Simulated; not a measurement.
Species: Am45+. Configuration: [Kr] 4d10 4f4. Calculated with a radial shooting solver on a logarithmic mesh with Libxc functionals: scalar-relativistic Kohn-Sham, LB94 model potential, spin-polarised, spherical densities, finite nucleus; open shells are filled with parallel spins first (spin-orbit coupling, left out, can overturn this in heavy ions); Fermi nuclear charge, rms radius 5.9048 fm.

Unscreened Slater integrals over Kohn-Sham orbitals (hartree). They are taken over the spin-up orbitals. Empty in this configuration: 5s.

| integral | value |
|---|---|
| F0(4f,4f) | 3.1175 |
| F2(4f,4f) | 1.6676 |
| F4(4f,4f) | 1.0925 |
| F6(4f,4f) | 0.80070 |
| F0(4f,4d) | 2.9589 |
| F2(4f,4d) | 1.4720 |
| F4(4f,4d) | 0.95492 |
| G1(4f,4d) | 1.4963 |
| G3(4f,4d) | 1.0366 |
| G5(4f,4d) | 0.76287 |
| F0(4f,4p) | 2.9688 |
| F2(4f,4p) | 1.4968 |
| G2(4f,4p) | 1.1810 |
| G4(4f,4p) | 0.86846 |
| F0(4f,4s) | 3.0742 |
| G3(4f,4s) | 1.0940 |
| F0(4f,5s) | 2.0696 |
| G3(4f,5s) | 0.22227 |
| F0(4d,4d) | 2.8728 |
| F2(4d,4d) | 1.4633 |
| F4(4d,4d) | 0.99513 |
| F0(4d,4p) | 2.8784 |
| F2(4d,4p) | 1.4743 |
| G1(4d,4p) | 1.8399 |
| G3(4d,4p) | 1.1758 |
| F0(4d,4s) | 2.9650 |
| G2(4d,4s) | 1.4771 |
| F0(4d,5s) | 2.0392 |
| G2(4d,5s) | 0.24738 |
| F0(4p,4p) | 2.8918 |
| F2(4p,4p) | 1.5052 |
| F0(4p,4s) | 2.9773 |
| G1(4p,4s) | 1.9890 |
| F0(4p,5s) | 2.0425 |
| G1(4p,5s) | 0.21528 |
| F0(4s,4s) | 3.0752 |
| F0(4s,5s) | 2.0700 |
| G0(4s,5s) | 0.15555 |
| F0(5s,5s) | 1.7265 |

Derived for the open shells (J is the average intra-shell exchange parameter used in DFT+U). 4f: F4/F2 = 0.655, F6/F2 = 0.480, J = (286 F2 + 195 F4 + 250 F6)/6435 = 0.1383 hartree.

Cost: the calculation behind this needed 0.27 s on one thread (processor not recorded).
